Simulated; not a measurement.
Consider the formal exchange of groups at the Sb–Si bond: `N[Si](O)(Cl)[SbH2]` + `CCOCN` → `NC[O][SbH2]` + `CC[Si](N)(O)Cl`.

Program: an electronic-structure code. Geometries: PBE0-D4/def2-TZVP. ΔE: electronic, gas phase. CCSD(T)/CBS adds triple-zeta CCSD(T) − MP2 to the extrapolated MP2 energy (def2 sets, frozen cores). DFT in def2-TZVPP. def2 core potentials past Kr. For Sb outer-core shells are correlated without core-valence functions, which leaves a few kJ/mol of doubt a bond. One conformer a species, not always the lowest.

`N[Si](O)(Cl)[SbH2]`:

```xyz
10

N     0.661    0.402    1.279
Si   -0.165    0.529   -0.210
O    -1.725    0.945    0.057
Cl    0.869    2.012   -1.216
Sb   -0.367   -1.481   -1.792
H     0.412   -0.337    1.919
H     1.652    0.588    1.304
H    -1.872    1.637    0.708
H    -0.763   -2.487   -0.465
H     1.299   -1.807   -1.583
```

`CCOCN`:

```xyz
14

C     1.665   -0.581   -1.295
C     1.030   -0.005   -0.055
O    -0.368   -0.090   -0.176
C    -1.044    0.431    0.954
N    -2.454    0.340    0.820
H     2.754   -0.526   -1.227
H     1.346   -0.029   -2.181
H     1.379   -1.627   -1.421
H     1.334    1.046    0.080
H     1.366   -0.553    0.840
H    -0.730   -0.121    1.851
H    -0.762    1.485    1.090
H    -2.744   -0.624    0.710
H    -2.773    0.855    0.010
```

`NC[O][SbH2]`:

Z-matrix (Å, degrees):
```
C
O 1 1.392
N 1 1.447 2 110.1
H 1 1.098 2 106.4 3 -123.4
H 1 1.101 2 111.9 3 118.8
Sb 2 1.996 1 112.6 3 -40.8
H 3 1.012 1 112.4 2 -81.0
H 3 1.010 1 113.1 2 154.5
H 6 1.717 2 97.4 1 95.0
H 6 1.718 2 88.4 1 -174.7
```

`CC[Si](N)(O)Cl`:

```xyz
14

C     1.679    0.667    0.833
C     0.963   -0.327   -0.075
Si   -0.860   -0.030   -0.257
N    -1.545   -1.215   -1.256
O    -1.696   -0.074    1.152
Cl   -1.089    1.921   -0.969
H     1.589    1.687    0.453
H     1.262    0.652    1.843
H     2.744    0.435    0.915
H     1.076   -1.348    0.306
H     1.411   -0.323   -1.075
H    -1.088   -1.507   -2.103
H    -2.546   -1.309   -1.318
H    -1.900    0.772    1.551
```

(1) Is it downhill or uphill in electronic energy at CCSD(T)/CBS, and by how much? (Best estimate.)

(2) What do these levels give: PBE0-D4, ωB97M-V, PBE, PBE0, SCS-MP2/def2-QZVPP, CCSD/CBS(def2)? (An estimate is asked.)

Largest T1 diagnostic among the species: 0.014.

Answers

(1) Computed: Downhill: ΔE = -43.3 kJ/mol.

(2) The program gave: PBE0-D4 -32.7, ωB97M-V -44.2, PBE -31.5, PBE0 -29.9, SCS-MP2/def2-QZVPP -47.3, CCSD/CBS(def2) -41.9 kJ/mol.

In def2-TZVPP, CCSD(T) changes the Hartree–Fock value by −8.5 kJ/mol (the triples alone add −1.4 kJ/mol) and MP2 changes it by −11.3 kJ/mol. The D4 term adds −5.7 kJ/mol with B3LYP and −2.8 kJ/mol with PBE0; it sums over pairs of atoms, weighted by their polarisabilities, and B3LYP, whose exchange is more repulsive, gets the larger term.

B3LYP here is the variant with VWN-RPA as its local correlation; programs differ in this.

Wall-clock times of runs on species here (10 to 14 atoms): PBE0-D4/def2-TZVPP single point (4 runs), 2.8 to 9.5 s each on 2 to 4 threads; B97M-V/def2-TZVPP single point (3 runs), 5 to 20 s each on 2 to 4 threads; wB97M-V/def2-TZVPP single point (4 runs), 11 to 31 s each on 2 to 4 threads; MP2/def2-QZVPP single point (4 runs), 7 to 33 s each on 2 to 4 threads, plus one NVIDIA H100 GPU for one of the runs; PBE0-D4/def2-TZVP vibrational analysis (3 runs), 1.8 to 3.6 min each on 2 to 4 threads, plus one NVIDIA H100 GPU for one of the runs; CCSD(T)/def2-TZVPP single point (4 runs), 6 s to 5 min each on 2 to 4 threads, plus one NVIDIA H100 GPU for one of the runs. They ran on Arm Neoverse V1 or virtual AMD Turin (where recorded). Some hosts and some GPUs were shared with other jobs. The program was a development build.
